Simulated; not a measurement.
Program: an electronic-structure code.

The input (input.yaml):

```yaml
crystal:
  lattice:
    - [7.006796, 0.0, 0.0]
    - [0.0, 7.006796, 0.0]
    - [0.0, 0.0, 7.006796]
  atoms:
    - { symbol: O, position: [0.05745374, 0.50825505, 0.42172391] }
    - { symbol: H, position: [0.02040234, 0.60973321, 0.32435501] }
    - { symbol: H, position: [-0.08428675, 0.46524119, 0.42294469] }
    - { symbol: O, position: [0.48585332, 0.73705052, 0.33251011] }
    - { symbol: H, position: [0.41850531, 0.66286157, 0.49616977] }
    - { symbol: H, position: [0.58370088, 0.80992433, 0.3990684] }
    - { symbol: O, position: [0.70522601, 0.36613004, 0.33264397] }
    - { symbol: H, position: [0.58910365, 0.42900507, 0.36492925] }
    - { symbol: H, position: [0.70669229, 0.37919575, 0.19604029] }
    - { symbol: O, position: [0.13912206, 0.7398199, 0.08347725] }
    - { symbol: H, position: [0.07891613, 0.78998155, -0.0265822] }
    - { symbol: H, position: [0.23748033, 0.83321291, 0.09495573] }
    - { symbol: O, position: [0.6707655, 0.65678253, 0.88192184] }
    - { symbol: H, position: [0.56210368, 0.63940661, 0.79435118] }
    - { symbol: H, position: [0.61658537, 0.66953938, 1.00655695] }
    - { symbol: O, position: [0.21381904, 1.02862819, 0.43872946] }
    - { symbol: H, position: [0.10783584, 0.935676, 0.45327142] }
    - { symbol: H, position: [0.28814082, 0.94579931, 0.35477207] }
    - { symbol: O, position: [0.84878579, -0.0867805, 0.61587005] }
    - { symbol: H, position: [0.75696835, 0.02460253, 0.58872026] }
    - { symbol: H, position: [0.78206059, -0.11793428, 0.73768021] }
    - { symbol: O, position: [0.32556169, 0.38926444, 0.10254905] }
    - { symbol: H, position: [0.3013552, 0.52453036, 0.09155661] }
    - { symbol: H, position: [0.25109194, 0.335436, 0.00076709] }
    - { symbol: O, position: [0.76594371, 0.31240669, 0.89268512] }
    - { symbol: H, position: [0.68263338, 0.20591735, 0.90712294] }
    - { symbol: H, position: [0.70767114, 0.44567442, 0.8818633] }
    - { symbol: O, position: [0.10189673, 0.17041457, 0.90211573] }
    - { symbol: H, position: [-0.01312011, 0.26351952, 0.92983115] }
    - { symbol: H, position: [0.05686839, 0.11506394, 0.79776984] }
    - { symbol: Li, position: [0.2057117, 0.29361965, 0.34524694] }
    - { symbol: O, position: [0.40189375, 0.57663373, 0.6276349] }
    - { symbol: H, position: [0.26346262, 0.5664608, 0.64896141] }
basis:
  ecutwfc: 420.0
kpoints:
  mp_grid: { grid: [1, 1, 1] }
hamiltonian:
  xc: pbe
scf:
  occupations: { method: fermi_dirac, width: 0.05 }
  lower_state_search: "off"
  max_iter: 93
md:
  timestep: 0.75
  n_steps: 25
  ensemble: nve
  temperature: 700.0
  initial_velocities: maxwell_boltzmann
  seed: 921770
  temperature_schedule: [{ n_steps: 10, end_temperature: 100.0 }]
```

Command:

```bash
$ dft run input.yaml --threads 1 --pin off --max-ram 3072MiB --backend cpu --events-out ev --progress --plain --runs-dir out
```

Question: What does the program answer?

Answer: The program refused the input.

```
Error: invalid value for `md.temperature_schedule`: only applies to ensemble: nvt_langevin, nvt_nose_hoover or npt_langevin, whose set-point it moves — drop it or switch ensemble
```

The PBE dynamics run behind this (33 atoms in its input) lasted 0.06 s of wall time on one thread of Arm Neoverse V1, with a peak memory of 0.091 GiB. The host was shared with other jobs. The program was a development build.
